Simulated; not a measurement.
Results of a calculation; reference values are marked as such.
Gd4+, 60 electrons, occupied as [Xe] 4f6.

Code: a radial shooting solver on a logarithmic mesh with Libxc functionals. Model: Dirac Kohn-Sham, BLYP, spin-unpolarised, spherical densities, finite nucleus; open shells fill j = l - 1/2 first; Fermi nuclear charge, rms radius 5.1569 fm.

Energy parts (hartree):
part                       energy
total                 -11277.1535
kinetic                12296.8533
electron-nucleus      -27600.9422
Hartree                 4276.0863
exchange-correlation    -249.1509

Orbitals (lengths in bohr, moments of r in powers of bohr; <r^-3> diverges for s and p1/2; r(max) is where P^2 peaks):
orbital  occ.  eigenvalue (hartree)      <r^2>  <r^-3>   r(max)
1s1/2       2             -1840.905  0.0006549       -  0.01392
2s1/2       2             -305.2310    0.01022       -  0.07917
2p1/2       2             -289.9517   0.007416       -  0.05981
2p3/2       4             -264.3729   0.008651    9905  0.06563
3s1/2       2             -69.00195    0.06818       -   0.2245
3p1/2       2             -62.37381    0.06350       -   0.2117
3p3/2       4             -57.12853    0.07058    2099   0.2240
3d3/2       4             -45.66783    0.05635   352.6   0.1780
3d5/2       6             -44.52518    0.05833   313.4   0.1815
4s1/2       2             -15.24438     0.3440       -   0.5156
4p1/2       2             -12.66108     0.3615       -   0.5198
4p3/2       4             -11.48605     0.3996   471.4   0.5458
4d3/2       4              -7.22391     0.4556   67.54   0.5530
4d5/2       6              -7.01036     0.4703   59.24   0.5614
4f5/2       6              -1.96903     0.8028   8.923   0.5570
4f7/2       0              -1.93884     0.8202   8.630   0.5616
5s1/2       2              -3.33482      1.875       -    1.179
5p1/2       2              -2.58633      2.277       -    1.271
5p3/2       4              -2.40334      2.529   73.06    1.340

The highest occupied level is 4f5/2 at -53.580 eV. The electron density at the nucleus is 6.287e+05 e/bohr^3. Summed over all electrons, <r^2> = 32.08 bohr^2, which gives a Langevin (diamagnetic) susceptibility term of -25.4 x 10^-6 cm^3/mol. The density falls to 0.001 e/bohr^3 at r = 3.11 bohr.

Run time: the calculation behind this took 0.16 s of wall time on one thread (processor not recorded).
